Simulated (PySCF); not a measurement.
Excitations are Tamm–Dancoff values on a coarser integration grid. The basis has no diffuse functions, so Rydberg states are missing or too high.

**C$_{3}$H$_{5}$ (charge 1, multiplicity 1)**

These are M06-2X/def2-TZVP // B3LYP-D3(BJ)/def2-TZVP in PySCF 2.14.0 values and carry that method's errors. In this run the bonds changed from the drawn structure [CH+]=CC.

* **HOMO**: -16.41 eV
* **LUMO**: -8.37 eV
* **HOMO–LUMO gap**: 8.04 eV
* **S1 excitation (TDA)**: 3.18 eV
* **S1 oscillator strength**: 0.000
* **T1 excitation (TDA)**: 2.78 eV
* **S1–T1 gap (TDA)**: 0.40 eV
* **vertical ionisation energy (Delta-SCF)**: 17.81 eV
* **total energy**: -116.9279 Ha
* **cost**: roughly 7 core-minutes

Bonds (Å): C1–C2 1.264, C1–H4 1.093, C1–H5 1.094, C2–C3 1.402, C3–H6 1.115, C3–H7 1.094, C3–H8 1.094. Angles (°): C2–C1–H4 121.7, C2–C1–H5 120.4, H4–C1–H5 117.9, C1–C2–C3 178.1, C2–C3–H6 102.4, C2–C3–H7 113.2, C2–C3–H8 113.2, H6–C3–H7 106.3, H6–C3–H8 106.3, H7–C3–H8 114.1.
Charge +1, spin multiplicity 1.
